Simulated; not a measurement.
**Cost against result**

Saddle point of C₂H₇AlOS, closed shell (C₂H₇AlOS ([CH3][O][Al]([CH3])[SH]) → CH₃AlS ([CH3][Al][S]) + CH₄O ([CH3][OH]) (still joined by a long Al–O bond); bonds formed: O2–H5; bonds broken: S4–H5; bonds weakened to dative contacts: Al1–O2), PBE0-D4/def2-TZVP structure:

Al1  (-1.120, -0.032, 0.324)
O2  (0.066, 0.752, -0.848)
C3  (1.452, 1.046, -0.808)
S4  (-2.223, 1.740, 0.321)
H5  (-0.721, 1.603, -0.616)
C6  (-0.780, -1.841, 0.920)
H7  (1.682, 1.719, 0.024)
H8  (2.015, 0.119, -0.686)
H9  (1.747, 1.519, -1.746)
H10  (-1.575, -2.200, 1.577)
H11  (-0.707, -2.524, 0.069)
H12  (0.164, -1.901, 1.470)
(Å)

Barriers are electronic and count from the start structure reached by relaxing down the imaginary mode.

Basis: as named in each row; cores frozen in the correlated methods. B3LYP uses VWN-RPA correlation. Extrapolation: Hartree–Fock as exp(−7.88 √X), correlation as X^−2.97.

Times are rough, for one single point on 8 threads of a shared host (Oxide Virtual Turin-like).

The estimate by CCSD(T) at an estimated basis limit (MP2 extrapolated from triple and quadruple zeta, plus CCSD(T) − MP2 in triple zeta) is 142.4 kJ/mol.

```json
{"method": "HF", "basis": "STO-3G", "time (s)": "under 1", "barrier (kJ/mol)": "274.6", "method less estimate": "132.2"}
{"method": "PBE-D4", "basis": "STO-3G", "time (s)": "under 1", "barrier (kJ/mol)": "126.8", "method less estimate": "-15.6"}
{"method": "SPW92", "basis": "def2-SVP", "time (s)": "under 1", "barrier (kJ/mol)": "88.3", "method less estimate": "-54.1"}
{"method": "B3LYP-D4", "basis": "6-31G", "time (s)": "under 1", "barrier (kJ/mol)": "109.6", "method less estimate": "-32.8"}
{"method": "PBE-D4", "basis": "def2-SVP", "time (s)": "under 1", "barrier (kJ/mol)": "107.4", "method less estimate": "-35.0"}
{"method": "PBE0-D4", "basis": "def2-SVP", "time (s)": "1", "barrier (kJ/mol)": "122.1", "method less estimate": "-20.3"}
{"method": "SPW92", "basis": "def2-TZVPP", "time (s)": "1", "barrier (kJ/mol)": "97.2", "method less estimate": "-45.2"}
{"method": "BLYP-D4", "basis": "def2-TZVPP", "time (s)": "1", "barrier (kJ/mol)": "130.3", "method less estimate": "-12.2"}
{"method": "PBE-D4", "basis": "def2-TZVPP", "time (s)": "2", "barrier (kJ/mol)": "115.3", "method less estimate": "-27.2"}
{"method": "PBE0-D4", "basis": "def2-TZVPP", "time (s)": "2", "barrier (kJ/mol)": "129.5", "method less estimate": "-13.0"}
{"method": "B3LYP-D4", "basis": "def2-TZVPP", "time (s)": "2", "barrier (kJ/mol)": "140.5", "method less estimate": "-1.9"}
{"method": "BHLYP-D4", "basis": "def2-TZVPP", "time (s)": "2", "barrier (kJ/mol)": "157.5", "method less estimate": "15.1"}
{"method": "r2SCAN-D4", "basis": "def2-TZVPP", "time (s)": "2", "barrier (kJ/mol)": "127.4", "method less estimate": "-15.0"}
{"method": "CAM-B3LYP-D4", "basis": "def2-TZVPP", "time (s)": "2", "barrier (kJ/mol)": "146.7", "method less estimate": "4.3"}
{"method": "wB97M-V", "basis": "def2-SVP", "time (s)": "2", "barrier (kJ/mol)": "134.1", "method less estimate": "-8.4"}
{"method": "r2SCAN0-D4", "basis": "def2-TZVPP", "time (s)": "3", "barrier (kJ/mol)": "136.5", "method less estimate": "-5.9"}
{"method": "CCSD(T)", "basis": "def2-SVP", "time (s)": "3", "barrier (kJ/mol)": "146.4", "method less estimate": "4.0"}
{"method": "B2PLYP", "basis": "def2-TZVPP", "time (s)": "3", "barrier (kJ/mol)": "141.9", "method less estimate": "-0.6"}
{"method": "RPA on PBE", "basis": "def2-TZVPP", "time (s)": "3", "barrier (kJ/mol)": "147.1", "method less estimate": "4.6"}
{"method": "B97M-V", "basis": "def2-TZVPP", "time (s)": "4", "barrier (kJ/mol)": "140.6", "method less estimate": "-1.8"}
{"method": "PBE-QIDH", "basis": "def2-TZVPP", "time (s)": "4", "barrier (kJ/mol)": "138.6", "method less estimate": "-3.8"}
{"method": "wB97X-V", "basis": "def2-TZVPP", "time (s)": "4", "barrier (kJ/mol)": "147.7", "method less estimate": "5.2"}
{"method": "wB97M-V", "basis": "def2-TZVPP", "time (s)": "4", "barrier (kJ/mol)": "141.8", "method less estimate": "-0.6"}
{"method": "MP2", "basis": "def2-QZVPP", "time (s)": "11", "barrier (kJ/mol)": "135.8", "method less estimate": "-6.6"}
{"method": "CCSD(T)", "basis": "def2-TZVPP", "time (s)": "55", "barrier (kJ/mol)": "145.9", "method less estimate": "3.5"}
```

All methods are single points on the PBE0-D4 structures.

The T1 diagnostic stays at or below 0.014.

Labels in which every atom is bracketed show which atoms are joined, not bond orders.
